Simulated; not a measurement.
`C[O][Al]([F])[Br]` + H₂S → `C[O][Al]([SH])[Br]` + H–F  (ligand exchange at the Al–F bond)

Computed with an electronic-structure code on PBE0-D4/def2-TZVP structures; ΔE is electronic, products minus reactants. CCSD(T)/CBS adds triple-zeta CCSD(T) − MP2 to the extrapolated MP2 energy (def2 sets, frozen cores). This one scheme is used for every species. For Br outer-core shells are correlated without core-valence functions, which leaves a few kJ/mol of doubt a bond. Scalar relativity is left out up to krypton. One conformer a species, not always the lowest.

| species | CCSD(T)/CBS(def2) energy (Eh) |
| --- | --- |
| `C[O][Al]([F])[Br]` | -3030.35080 |
| H₂S | -398.97279 |
| `C[O][Al]([SH])[Br]` | -3328.90419 |
| H–F | -100.39570 |

Work out ΔE.

ΔE = (-3328.90419) + (-100.39570) − (-3030.35080) − (-398.97279) = 0.02370 Eh = +62.2 kJ/mol.

Largest T1 diagnostic among the species: 0.010.

In def2-TZVPP, CCSD(T) changes the Hartree–Fock value by −14.1 kJ/mol (the triples alone add −3.5 kJ/mol) and MP2 changes it by −17.5 kJ/mol. The D4 term adds −6.8 kJ/mol with B3LYP and −3.8 kJ/mol with PBE0; it sums over pairs of atoms, weighted by their polarisabilities, and B3LYP, whose exchange is more repulsive, gets the larger term. Leaving LDA and LC-ωPBE aside and taking each functional with its dispersion term where it has one, the values, not all of them listed here, spread over 19.4 kJ/mol, from HSE06-D4 to CAM-B3LYP-D4. LDA lies −3.5 kJ/mol from PBE without D4.

B3LYP here is the variant with VWN-RPA as its local correlation; programs differ in this.

Wall-clock times of runs on species here (2 to 9 atoms): PBE0-D4/def2-TZVPP single point (4 runs), 0.15 to 3.2 s each; B3LYP-D4/def2-TZVPP single point (4 runs), 0.25 to 4.9 s each; PBE0-D4/def2-TZVP relaxation (4 runs), 0.6 to 45 s each; CCSD(T)/def2-TZVPP single point (4 runs), 0.25 s to 3 min each. They ran on 2 to 4 threads (processor not recorded). The program was a development build.
